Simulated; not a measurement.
An input meant for Ge(vinyl)3(NHtBu) (C10H19GeN) (charge 0, singlet).

```yaml
crystal:
  periodic: [false, false, false]
  atoms:
    - {symbol: Ge, position_ang: [0.523481, 1.951092, 1.816315]}
    - {symbol: C, position_ang: [0.904574, 1.353086, 6.063696]}
    - {symbol: C, position_ang: [3.408678, 1.734441, 7.599044]}
    - {symbol: H, position_ang: [-1.123091, 0.717075, 7.254871]}
    - {symbol: H, position_ang: [5.486181, 2.386346, 6.519478]}
    - {symbol: H, position_ang: [3.505154, 1.404994, 10.004399]}
    - {symbol: C, position_ang: [4.441959, 2.477267, 0.059887]}
    - {symbol: C, position_ang: [6.721060, 0.639767, 0.527042]}
    - {symbol: H, position_ang: [4.776978, 4.409501, -1.382420]}
    - {symbol: H, position_ang: [6.516770, -1.325141, 1.942432]}
    - {symbol: H, position_ang: [8.899224, 0.991764, -0.490251]}
    - {symbol: C, position_ang: [-1.863668, 5.443486, 1.014085]}
    - {symbol: C, position_ang: [-4.758404, 5.270173, 0.417595]}
    - {symbol: H, position_ang: [-0.797252, 7.627232, 1.151084]}
    - {symbol: H, position_ang: [-5.867942, 3.111375, 0.296001]}
    - {symbol: H, position_ang: [-6.129293, 7.238814, 0.033121]}
    - {symbol: N, position_ang: [-1.618217, -1.315141, 0.580896]}
    - {symbol: C, position_ang: [-1.606499, -2.648614, -2.374549]}
    - {symbol: C, position_ang: [0.966977, -4.840475, -2.726336]}
    - {symbol: C, position_ang: [-4.549295, -4.290377, -2.771425]}
    - {symbol: C, position_ang: [-1.352101, -0.227264, -4.720452]}
    - {symbol: H, position_ang: [-1.625474, -2.914580, 2.174454]}
    - {symbol: H, position_ang: [0.941068, -5.923651, -4.915402]}
    - {symbol: H, position_ang: [3.105869, -3.699923, -2.466264]}
    - {symbol: H, position_ang: [0.834980, -6.595578, -1.031918]}
    - {symbol: H, position_ang: [-4.815212, -6.008900, -1.055998]}
    - {symbol: H, position_ang: [-4.675010, -5.389547, -4.947657]}
    - {symbol: H, position_ang: [-6.419806, -2.739288, -2.569713]}
    - {symbol: H, position_ang: [0.777313, 0.953843, -4.548697]}
    - {symbol: H, position_ang: [-3.145105, 1.406602, -4.499884]}
    - {symbol: H, position_ang: [-1.463851, -1.198380, -6.953435]}
basis:
  gaussian: {orbitals: def2-TZVP, fitting: {mean_field: def2-universal-jkfit}}
hamiltonian: {xc: {name: LC-wPBE}}
scf: {lower_state_search: off}
```

```sh
$ dft run in.yaml --threads 4 --pin off --events-out ev --progress --plain --max-ram 6963MiB
```

It prints (some lines left out):

```
Functional definition: LC-wPBE
  name "LC-wPBE"
  cite "Vydrov & Scuseria, J. Chem. Phys. 125, 234109 (2006) doi:10.1063/1.2409292"
  cite "Heyd & Scuseria, J. Chem. Phys. 120, 7274 (2004) doi:10.1063/1.1668634"
  cite "Ernzerhof & Perdew, J. Chem. Phys. 109, 3313 (1998) doi:10.1063/1.476928"
  cite "Perdew, Burke & Ernzerhof, Phys. Rev. Lett. 77, 3865 (1996) doi:10.1103/PhysRevLett.77.3865"
  parent pbe
  parameter omega = 0.4/bohr
  exchange = pbe_x_sr(omega) + exact_x_lr(omega)
  correlation = pbe_c
these checks for a lower state are left out or cut short: stability, starts, cluster_reference, orbital_swaps, neighbouring_geometries, increment
1435 factors; integrals over basis functions are off by at most 1.2e0 eV
1435 factors; integrals over basis functions are off by at most 4.2e-4 eV
mean field evaluation 1: about -68445.6454 eV, gradient 1.2e2 eV
mean field evaluation 2: about -67304.5630 eV, gradient 4.1e2 eV
mean field evaluation 4: about -68024.5977 eV, gradient 2.3e2 eV
mean field evaluation 8: about -68505.7730 eV, gradient 2.5e1 eV
mean field evaluation 16: about -68511.4854 eV, gradient 1.5e0 eV
mean field evaluation 32: about -68511.6242 eV, gradient 2.9e-6 eV
mean field -68511.62420001 eV, -2517.7557505037 hartree, gradient 2.9e-6 eV, S^2 0.000000; 0 other end points of the search recorded, 0 dependent functions left out
reference -68511.62420004 eV, -2517.7557505047 hartree; 59, 59 occupied and 444, 444 virtual orbitals, 1435 factors
Total energy: -68511.62420004 eV, -2517.7557505047 hartree
Checks for a lower state left out: stability, starts, cluster_reference, orbital_swaps, neighbouring_geometries, increment
```

Question: Something in this input is off. What?

Answer: The geometry is stretched to more than twice its size. The calculation finished and met its thresholds. The result belongs to that input, not to the species as meant.

The calculation behind this (31 atoms in its input) took 39 s (wall time) on 4 threads of Intel Xeon at 2.6 GHz. The host was shared, so the time is rough. The program was a development build.
